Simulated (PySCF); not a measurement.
# Orbital picture of PAt

PBE0 at R = 2.471 Å; PySCF, spin-free X2C with a Gaussian nucleus, basis sets P x2c-TZVPPall, At x2c-TZVPPall. State: triplet, unpaired electrons π ↑↑. Only the outer orbitals are listed, counted within each symmetry.

```csv
spin,orbital,occ.,ε (eV),on P (%),main shells (%)
α,17σ,1,-21.78,12,"88 At s, 9 P s"
α,18σ,1,-16.59,83,"83 P s, 9 At s"
α,19σ,1,-9.32,48,"51 At p, 40 P p"
α,10π,1,-8.74,42,"57 At p, 41 P p"
α,10π,1,-8.74,42,"57 At p, 41 P p"
α,11π,1,-6.55,57,"57 P p, 42 At p"
α,11π,1,-6.55,57,"57 P p, 42 At p"
α,20σ,0,-1.77,54,"54 P p, 43 At p"
α,21σ,0,4.46,64,"42 P p, 39 At d, 13 P d"
α,12π,0,4.89,48,"48 At d, 46 P d"
β,17σ,1,-21.53,9,91 At s
β,18σ,1,-14.62,79,"79 P s, 13 At p"
β,19σ,1,-8.83,50,"49 At p, 36 P p, 13 P s"
β,10π,1,-7.91,11,"89 At p, 9 P p"
β,10π,1,-7.91,11,"89 At p, 9 P p"
β,11π,0,-2.89,87,"87 P p, 10 At p"
β,11π,0,-2.89,87,"87 P p, 10 At p"
β,20σ,0,-1.27,58,"57 P p, 39 At p"
```

**Question.** Which are the highest filled and the lowest empty level, where do they sit, and how wide is the gap?

**Answer.** Highest filled α 11π at -6.55 eV (in %: 57 P p, 42 At p); lowest empty β 11π at -2.89 eV (in %: 87 P p, 10 At p); the gap at PBE0 is 3.66 eV. Both belong to one degenerate shell, split only by its one-sided filling, so this is no excitation gap.

```
bond order (Mayer)                              : 1.43
⟨S²⟩                                            : 2.009
charge on P (Mulliken, basis-dependent)         : -0.02
charge on P (Löwdin, basis-dependent)           : -0.13
dipole moment (positive dipole means P(−)At(+)) : 0.41 D
polarisability along the bond                   : 89.6 bohr³
polarisability across the bond                  : 39.3 bohr³
```

Spin–orbit coupling is left out, which matters for elements this heavy, above all for dissociation energies. The state is the lowest determinant that a PBE0 search found; another state may lie lower at other levels.
